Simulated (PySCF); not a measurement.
Isomers of C3H5ClO2S.

All values: B3LYP/def2-SVPD (PySCF) at GFN2-xTB geometries, gas phase, one conformer each. Core orbitals are frozen in the response; Δα² is half the sum of the squared differences of the principal polarisabilities.

**Question.** Rank by HOMO energy, lowest first.
A. `[O:1]=[S:2](=[O:3])([Cl:4])[CH:5]1[CH2:6][CH2:7]1` with O1–S2–C5–C6 113°
B. `[CH2:1]=[C:2]([CH3:3])[S:4](=[O:5])(=[O:6])[Cl:7]` with C1–C2–S4–O5 -4°
C. `[CH2:1]=[CH:2][CH2:3][S:4](=[O:5])(=[O:6])[Cl:7]` with C1–C2–C3–S4 -102°, C2–C3–S4–O5 -45°
D. `[CH3:1]/[CH:2]=[CH:3]/[S:4](=[O:5])(=[O:6])[Cl:7]` with C2–C3–S4–O5 -148°

**Answer.** A (-8.82 eV), B (-8.68 eV), D (-8.55 eV), C (-8.14 eV).

**Question.** Rank by dipole moment, highest first.
A. `[CH3:1]/[CH:2]=[CH:3]/[S:4](=[O:5])(=[O:6])[Cl:7]` with C2–C3–S4–O5 -148°
B. `[CH2:1]=[CH:2][CH2:3][S:4](=[O:5])(=[O:6])[Cl:7]` with C1–C2–C3–S4 -102°, C2–C3–S4–O5 -45°
C. `[CH2:1]=[C:2]([CH3:3])[S:4](=[O:5])(=[O:6])[Cl:7]` with C1–C2–S4–O5 -4°

**Answer.** A (5.27 D), C (4.52 D), B (4.29 D).

All values together:

| SMILES | μ (D) | HOMO (eV) | LUMO (eV) | α (Å³) | Δα (Å³) |
| --- | --- | --- | --- | --- | --- |
| C=C(C)S(=O)(=O)Cl | 4.52 | -8.68 | -2.23 | 11.57 | 2.71 |
| O=S(=O)(Cl)C1CC1 | 4.54 | -8.82 | -1.76 | 10.99 | 3.05 |
| C/C=C/S(=O)(=O)Cl | 5.27 | -8.55 | -2.19 | 11.92 | 4.73 |
| C=CCS(=O)(=O)Cl | 4.29 | -8.14 | -1.98 | 11.49 | 3.30 |

Conformers: `[CH2:1]=[C:2]([CH3:3])[S:4](=[O:5])(=[O:6])[Cl:7]` with C1–C2–S4–O5 -4°; `[O:1]=[S:2](=[O:3])([Cl:4])[CH:5]1[CH2:6][CH2:7]1` with O1–S2–C5–C6 113°; `[CH3:1]/[CH:2]=[CH:3]/[S:4](=[O:5])(=[O:6])[Cl:7]` with C2–C3–S4–O5 -148°; `[CH2:1]=[CH:2][CH2:3][S:4](=[O:5])(=[O:6])[Cl:7]` with C1–C2–C3–S4 -102°, C2–C3–S4–O5 -45°.

Timing: 4 timed runs behind this (TDDFT B3LYP/def2-SVPD; inputs of 12 atoms) took 28 to 71 s of wall time each, on one thread of Arm Neoverse V1 or Intel Xeon Platinum 8375C (where recorded). Some hosts were shared with other jobs.
